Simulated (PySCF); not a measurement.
H3BF3N, triplet, at the geometry of the source list (a higher spin typed on purpose: for a closed-shell molecule this is an excited state). Base run: BLYP/6-31G (PySCF).

Geometry (Å):
```xyz
8

B     -0.1045     0.5298     0.6698
F      1.1530     0.8864     1.0061
F     -0.7321    -0.2282     1.5935
F     -0.8543     1.5383     0.1773
N      0.1054    -0.5343    -0.6755
H     -0.5113    -0.2285    -1.4232
H     -0.1330    -1.4762    -0.3773
H      1.0768    -0.4873    -0.9707
```
Charge 0, spin multiplicity 3.
Orbitals are unrestricted.
All else is at PySCF's defaults.
Base energy -380.66944 Eh.

Variants of this job, named by their change:

| change | ΔE vs base (µEh) | SCF cycles | <S^2> | outcome |
|---|---|---|---|---|
| base | 0.0 | 15 | 2.002 | converged |
| diis_space = 20 | 0.0 | 15 | 2.002 | converged |
| init_guess = sap | 0.0 | 14 | 2.002 | converged |
| level_shift = 1.0 (with mf.max_cycle = 100) | - | 100 | - | not converged |
| level_shift = 0.1 (with mf.max_cycle = 100) | 0.0 | 58 | 2.002 | converged |
| conv_tol = 1e-6 | 1.9 | 12 | 2.002 | converged |
| diis_space = 2 | - | 50 | - | not converged |
| DIIS = EDIIS | - | 50 | - | not converged |
| conv_tol = 1e-11 | 0.0 | 16 | 2.002 | converged |
| solver = newton; init_guess = 1e | 0.0 | - | 2.002 | converged |
| conv_tol_grad = 1e-7 | 0.0 | 19 | 2.002 | converged |
| init_guess = vsap | 0.0 | 15 | 2.002 | converged |
| conv_tol = 1e-4 | 887 | 10 | 2.002 | converged |

Open shells are given as the SCF converged; they aren't shown to be the lowest states, and a large step between rows can be another state.
